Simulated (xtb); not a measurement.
xtb input (GFN2-xTB):

```bash
xtb mol.xyz --gfn 2 --sp --chrg -1 --uhf 1
```
mol.xyz:
```
5

Si    -1.17133653    -0.17343155     0.34627255
Cl     1.28157539     0.16849737    -0.30085775
H     -1.40914827    -1.12243005    -0.78894705
H     -1.56461609     1.18064801    -0.16134527
H     -2.41430589    -0.49463146     1.21705835
```

End of the output:

```
         :::::::::::::::::::::::::::::::::::::::::::::::::::::
         ::                     SUMMARY                     ::
         :::::::::::::::::::::::::::::::::::::::::::::::::::::
         :: total energy              -7.982492263498 Eh    ::
         :: gradient norm              0.028239607326 Eh/a0 ::
         :: HOMO-LUMO gap              2.672652475572 eV    ::
         ::.................................................::
         :: SCC energy                -8.000787126453 Eh    ::
         :: -> isotropic ES            0.130125770826 Eh    ::
         :: -> anisotropic ES          0.004197696942 Eh    ::
         :: -> anisotropic XC          0.002816696573 Eh    ::
         :: -> dispersion             -0.003318276469 Eh    ::
         :: repulsion energy           0.018294862955 Eh    ::
         :: add. restraining           0.000000000000 Eh    ::
         :: total charge              -1.000000000000 e     ::
         :::::::::::::::::::::::::::::::::::::::::::::::::::::

           -------------------------------------------------
          |                Property Printout                |
           -------------------------------------------------

    * Orbital Energies and Occupations

         #    Occupation            Energy/Eh            Energy/eV
      -------------------------------------------------------------
         1        2.0000           -0.8175273             -22.2461
         2        2.0000           -0.4675786             -12.7235
         3        2.0000           -0.2373875              -6.4596
         4        2.0000           -0.2351948              -6.4000
         5        2.0000           -0.2105438              -5.7292
         6        2.0000           -0.1998867              -5.4392
         7        2.0000           -0.1998338              -5.4378
         8        1.0000           -0.0817991              -2.2259 (HOMO)
         9                          0.0164191               0.4468 (LUMO)
        10                          0.0684237               1.8619
        11                          0.1095945               2.9822
        12                          0.1452509               3.9525
Note: The following floating-point exceptions are signalling: IEEE_UNDERFLOW_FLAG IEEE_DENORMAL
normal termination of xtb
        13                          0.1628432               4.4312
        14                          0.2921907               7.9509
        15                          0.2922496               7.9525
        16                          0.2936649               7.9910
        17                          0.2943303               8.0091
        18                          0.3028295               8.2404
        19                          0.5204547              14.1623
       ...                                ...                  ...
        21                          0.9101098              24.7653
      -------------------------------------------------------------
                  HL-Gap            0.0982182 Eh            2.6727 eV
             Fermi-level           -0.0867532 Eh           -2.3607 eV

     #   Z          covCN         q      C6AA      α(0)
     1  14 Si       3.271     0.341   130.438    23.426
     2  17 Cl       0.579    -0.738   123.264    16.969
     3   1 H        0.907    -0.180     9.455     4.810
     4   1 H        0.907    -0.180     9.455     4.810
     5   1 H        0.879    -0.242    14.698     6.002

 Mol. C6AA /au·bohr⁶  :       1040.492771
 Mol. C8AA /au·bohr⁸  :      40504.379058
 Mol. α(0) /au        :         56.018147

Wiberg/Mayer (AO) data.
largest (>0.10) Wiberg bond orders for each atom

 ---------------------------------------------------------------------------
     #   Z sym  total        # sym  WBO       # sym  WBO       # sym  WBO
 ---------------------------------------------------------------------------
     1  14 Si   3.011 --     3 H    0.871     4 H    0.871     5 H    0.848
                             2 Cl   0.420
     2  17 Cl   0.470 --     1 Si   0.420
     3   1 H    0.967 --     1 Si   0.871
     4   1 H    0.967 --     1 Si   0.871
     5   1 H    0.938 --     1 Si   0.848
 ---------------------------------------------------------------------------

Topologies differ in total number of bonds
Writing topology from bond orders to xtbtopo.mol

molecular dipole:
                 x           y           z       tot (Debye)
 q only:       -0.422      -0.140       0.409
   full:       -0.561      -0.063       0.091       1.452
molecular quadrupole (traceless):
                xx          xy          yy          xz          yz          zz
 q only:       -8.682      -1.776       4.215       3.279       0.200       4.467
  q+dip:       -9.539      -2.213       5.030       4.440       0.521       4.509
   full:       -9.651      -2.118       5.261       4.004       0.590       4.390

           -------------------------------------------------
          | TOTAL ENERGY               -7.982492263498 Eh   |
          | GRADIENT NORM               0.028239607326 Eh/α |
          | HOMO-LUMO GAP               2.672652475572 eV   |
           -------------------------------------------------

------------------------------------------------------------------------
------------------------------------------------------------------------
 total:
 SCF:
```
